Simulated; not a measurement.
Reactions of C$_{3}$H$_{6}$FN, SMILES `CC(F)C=N`.

Computed with an electronic-structure code on PBE0-D4/def2-TZVP structures; ΔE is electronic, products minus reactants. CBS: MP2 limit from def2 TZ/QZ plus the TZ coupled-cluster correction, frozen cores. This one scheme is used for every species, atoms too. Functionals use def2-TZVPP. No spin–orbit coupling; open shells (•) take unrestricted orbitals. Spin–orbit coupling would lower the free atoms: a little for C, F. For Ge outer-core shells are correlated without core-valence functions, so the limit isn't a true one: a few kJ/mol of doubt a bond, and 10 to 20 or more in all where bonds break to atoms. Scalar relativity is left out up to krypton. Each species was taken in one conformer, which may not be the lowest.

```json
{"reaction": "`CC(F)C=N` + CH₄ → `CC(C)F` + `C=N`", "CCSD/CBS(def2) (kJ/mol)": "19", "MP2/CBS(def2) (kJ/mol)": "23", "B2PLYP (kJ/mol)": "22", "PBE0-D4 (kJ/mol)": "25", "CCSD(T)/CBS(def2) (kJ/mol)": "21"}
{"reaction": "`CC(F)C=N` + `OCO` → `CC(F)OCO` + `C=N`", "CCSD/CBS(def2) (kJ/mol)": "19", "MP2/CBS(def2) (kJ/mol)": "23", "B2PLYP (kJ/mol)": "17", "PBE0-D4 (kJ/mol)": "21", "CCSD(T)/CBS(def2) (kJ/mol)": "19"}
{"reaction": "`CC(F)C=N` + `[OH][AlH2]` → `N=[CH][AlH][OH]` + `CCF`", "CCSD/CBS(def2) (kJ/mol)": "-3", "MP2/CBS(def2) (kJ/mol)": "-2", "B2PLYP (kJ/mol)": "-4", "PBE0-D4 (kJ/mol)": "0", "CCSD(T)/CBS(def2) (kJ/mol)": "-3"}
{"reaction": "`CC(F)C=N` + `C[O][Ge][OH]` → `C[O][Ge][O]C` + `N=CCF`", "CCSD/CBS(def2) (kJ/mol)": "76", "MP2/CBS(def2) (kJ/mol)": "81", "B2PLYP (kJ/mol)": "70", "PBE0-D4 (kJ/mol)": "72", "CCSD(T)/CBS(def2) (kJ/mol)": "76"}
{"reaction": "`CC(F)C=N` → 3 C• + F• + 6 H• + N•", "CCSD/CBS(def2) (kJ/mol)": "4292", "MP2/CBS(def2) (kJ/mol)": "4439", "B2PLYP (kJ/mol)": "4332", "PBE0-D4 (kJ/mol)": "4398", "CCSD(T)/CBS(def2) (kJ/mol)": "4363"}
{"reaction": "`CC(F)C=N` + H–F → `N=CC(F)F` + CH₄", "CCSD/CBS(def2) (kJ/mol)": "25", "MP2/CBS(def2) (kJ/mol)": "34", "B2PLYP (kJ/mol)": "12", "PBE0-D4 (kJ/mol)": "18", "CCSD(T)/CBS(def2) (kJ/mol)": "26"}
{"reaction": "`CC(F)C=N` + H₂ → `N=CCF` + CH₄", "CCSD/CBS(def2) (kJ/mol)": "-53", "MP2/CBS(def2) (kJ/mol)": "-45", "B2PLYP (kJ/mol)": "-56", "PBE0-D4 (kJ/mol)": "-52", "CCSD(T)/CBS(def2) (kJ/mol)": "-49"}
{"reaction": "`CC(F)C=N` → `C/C=N/CF`", "CCSD/CBS(def2) (kJ/mol)": "18", "MP2/CBS(def2) (kJ/mol)": "16", "B2PLYP (kJ/mol)": "12", "PBE0-D4 (kJ/mol)": "13", "CCSD(T)/CBS(def2) (kJ/mol)": "18"}
{"reaction": "`CC(F)C=N` → `C=C(F)NC`", "CCSD/CBS(def2) (kJ/mol)": "31", "MP2/CBS(def2) (kJ/mol)": "26", "B2PLYP (kJ/mol)": "25", "PBE0-D4 (kJ/mol)": "17", "CCSD(T)/CBS(def2) (kJ/mol)": "31"}
{"reaction": "`CC(F)C=N` → `NC1(F)CC1`", "CCSD/CBS(def2) (kJ/mol)": "29", "MP2/CBS(def2) (kJ/mol)": "18", "B2PLYP (kJ/mol)": "32", "PBE0-D4 (kJ/mol)": "10", "CCSD(T)/CBS(def2) (kJ/mol)": "30"}
```

Largest T1 diagnostic: 0.015, for `C[O][Ge][OH]`.

Wall times of runs on species here (2 to 13 atoms): PBE0-D4/def2-TZVPP single point (18 runs), 0.05 to 3.5 s each on 2 to 4 threads, plus one NVIDIA H100 GPU for one of the runs; PBE0-D4/def2-TZVP relaxation (18 runs), 0.15 to 40 s each on 2 to 4 threads, plus one NVIDIA H100 GPU for one of the runs; CCSD(T)/def2-TZVPP single point (18 runs), 0.1 s to 2.6 min each on 2 to 4 threads, plus one NVIDIA H100 GPU for 2 of the runs; PBE0-D4/def2-TZVP vibrational analysis (13 runs), 0.15 s to 3.2 min each on 2 to 4 threads. They ran on various AMD EPYC, Arm Neoverse and Intel Xeon processors (where recorded). Some hosts and some GPUs were shared with other jobs. The program was a development build.
